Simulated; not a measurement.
## Molecular dynamics of H$_{6}$OSSi$_{3}$

Input file:

```yaml
crystal:
  periodic: [false, false, false]
  atoms:
    - { symbol: O, position_ang: [-1.927685, 1.920068, 0.691171] }
    - { symbol: Si, position_ang: [-0.306086, 1.401567, 0.291218] }
    - { symbol: Si, position_ang: [0.454799, -0.766286, 1.054352] }
    - { symbol: Si, position_ang: [0.788598, -1.24877, -1.275604] }
    - { symbol: S, position_ang: [-0.018298, 0.819834, -1.933528] }
    - { symbol: H, position_ang: [-2.694424, 1.33766, 0.478535] }
    - { symbol: H, position_ang: [0.495293, 2.622723, 0.658781] }
    - { symbol: H, position_ang: [1.700012, -0.76873, 1.913568] }
    - { symbol: H, position_ang: [-0.613208, -1.602597, 1.725211] }
    - { symbol: H, position_ang: [-0.040029, -2.360866, -1.875549] }
    - { symbol: H, position_ang: [2.226528, -1.411603, -1.707555] }
basis:
  gaussian: { orbitals: "6-31G" }
hamiltonian:
  xc: blyp
  dispersion: d4
md:
  timestep: 0.5
  n_steps: 150
  ensemble: nvt_langevin
  temperature: 300.0
  initial_velocities: maxwell_boltzmann
  seed: 977140
  friction: 0.05
scf:
  lower_state_search: "off"
```

Run as:

```bash
$ dft run input.yaml --threads 1 --pin off --max-ram 2048MiB --backend cpu --events-out ev --progress --plain --runs-dir out
```

It starts from a relaxed structure.

Output, in part (step lines, the closing report, with atoms numbered from 0):

```
md step     0: t =     0.00 fs  T =   272.7 K  F+E_penalty+E_count = -36609.11704004 eV  E_kin = 0.387780 eV  (17 SCF iters)
[... lines left out ...]
Total energy: -36608.66791253 eV, -1345.3437315391 hartree
Atom 0 at    -1.994678     1.825438     0.657943 Å, force     0.951427    -0.208201    -0.071449 eV/Å
Atom 1 at    -0.286031     1.368518     0.298744 Å, force    -1.144950     0.365244    -0.097375 eV/Å
Atom 2 at     0.521619    -0.748114     1.149780 Å, force     1.996689     0.529152    -2.116068 eV/Å
Atom 3 at     0.658135    -1.349594    -1.270174 Å, force    -0.613109     0.304588     0.406079 eV/Å
Atom 4 at     0.092034     0.840562    -1.920722 Å, force    -0.216717    -0.111339     0.421306 eV/Å
Atom 5 at    -2.754017     1.406094     0.188635 Å, force     0.134389    -0.173782    -0.034659 eV/Å
Atom 6 at     0.382658     2.638042     0.710037 Å, force     0.211750     0.140733     0.087644 eV/Å
Atom 7 at     2.004679    -0.991171     1.508347 Å, force    -0.374508     0.565370     0.196552 eV/Å
Atom 8 at    -0.210083    -1.588378     2.002510 Å, force    -1.356437    -1.214793     1.264078 eV/Å
Atom 9 at    -0.344930    -2.423385    -1.693819 Å, force     0.187325     0.214226    -0.167274 eV/Å
Atom 10 at     1.969920    -1.457014    -1.986247 Å, force     0.224142    -0.411198     0.111166 eV/Å
Dipole moment:     0.019143    -0.535509     0.318027 e Å
```

The steps, from the saved trajectory:

```tsv
time (fs)	T (K)	potential energy less start (eV)
0.0	273	0.000
2.5	220	0.087
5.0	155	0.219
7.5	171	0.188
10.0	210	0.145
12.5	168	0.167
15.0	187	0.217
17.5	244	0.150
20.0	324	0.229
22.5	297	0.325
25.0	272	0.309
27.5	279	0.306
30.0	266	0.374
32.5	273	0.345
35.0	298	0.334
37.5	275	0.335
40.0	343	0.281
42.5	327	0.364
45.0	158	0.475
47.5	267	0.356
50.0	215	0.403
52.5	336	0.437
55.0	283	0.443
57.5	358	0.381
60.0	357	0.406
62.5	299	0.422
65.0	306	0.458
67.5	297	0.490
70.0	289	0.455
72.5	254	0.435
75.0	254	0.450
```

The run went to its last step. A run of 0.075 ps of so small a system gives no equilibrium averages. Limits of this set-up: no polarisation functions.

The same pairs are bonded in the first frame and the last. Pairs count as bonded within 1.25 times the sum of covalent radii (0.12 Å more for H–H).

Last frame:

```xyz
11
Properties=species:S:1:pos:R:3
O -1.995 1.825 0.658
Si -0.286 1.369 0.299
Si 0.522 -0.748 1.150
Si 0.658 -1.350 -1.270
S 0.092 0.841 -1.921
H -2.754 1.406 0.189
H 0.383 2.638 0.710
H 2.005 -0.991 1.508
H -0.210 -1.588 2.002
H -0.345 -2.423 -1.694
H 1.970 -1.457 -1.986
```

Time of the run: 6.8 min on 1 thread of Arm Neoverse V2, with other jobs on the host, peak memory 0.11 GiB.
